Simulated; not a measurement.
MoCp2(NMe) (C11H13MoN) was relaxed with PBE-D4 (def2-SVP) in these states: neutral singlet, neutral triplet. The geometries follow in no particular order.

In the def2 sets Mo takes a core potential; there is no spin–orbit coupling.

A:

```xyz
26

Mo   -0.117    0.039   -0.084
C     1.655   -1.509    0.754
C     0.719   -2.155   -0.129
C    -0.551   -2.138    0.540
C    -0.429   -1.389    1.757
C     0.962   -1.046    1.891
H     2.721   -1.359    0.546
H     0.966   -2.683   -1.057
H    -1.479   -2.575    0.152
H    -1.208   -1.229    2.511
H     1.396   -0.473    2.719
C     1.390    1.868    0.928
C     0.068    2.300    0.537
C     0.001    2.170   -0.892
C     1.196    1.521   -1.354
C     2.068    1.400   -0.209
H     1.770    1.848    1.957
H    -0.662    2.800    1.185
H    -0.849    2.460   -1.518
H     1.473    1.326   -2.396
H     3.069    0.952   -0.222
N    -1.631   -0.106   -0.934
C    -2.864   -0.434   -1.539
H    -3.193   -1.469   -1.270
H    -3.673    0.264   -1.222
H    -2.797   -0.387   -2.651
```

B:

Cartesian coordinates in Å:
```
Mo 0.303 -0.241 0.492
C -1.345 1.091 -0.453
C -2.100 0.344 -1.435
C -1.331 0.230 -2.612
C -0.093 0.875 -2.408
C -0.068 1.429 -1.072
H -1.816 1.652 0.368
H -3.101 -0.079 -1.269
H -1.631 -0.306 -3.524
H 0.735 0.936 -3.128
H 0.562 2.285 -0.788
C 0.599 1.646 2.113
C 1.874 1.127 1.745
C 1.911 -0.258 2.127
C 0.644 -0.581 2.735
C -0.164 0.608 2.723
H 0.245 2.666 1.914
H 2.682 1.680 1.251
H 2.768 -0.935 2.019
H 0.364 -1.548 3.172
H -1.187 0.695 3.107
N 0.215 -1.682 -0.481
C 0.030 -2.704 -1.438
H -0.518 -2.271 -2.312
H 0.998 -3.111 -1.807
H -0.575 -3.548 -1.037
```

Q: Judge from the bond lengths which geometry belongs to which state (an estimate).

A: A is the neutral singlet (Mo1–C4 2.306 Å, Mo1–C3 2.348 Å, Mo1–C5 2.350 Å); B is the neutral triplet (Mo1–C4 3.539 Å, Mo1–C3 3.135 Å, Mo1–C5 3.132 Å).

The restricted singlet is unstable towards broken spin symmetry in Hartree–Fock (as tested in another run); at PBE-D4/def2-SVP this wasn't settled. At PBE0-D4/def2-SVP a singlet lies 0.97 eV below the neutral triplet.

Time and hardware: of two timed runs behind this (PBE-D4/def2-SVP relaxation; inputs of 26 atoms), the shorter took 53 s of wall time and the longer 3 min, on 6 threads of Arm Neoverse V2. Launch command: `dft run in.yaml --threads 6 --pin off --events-out ev --progress --plain --max-ram 7833MiB`. The hosts were shared, and the program was a development build.
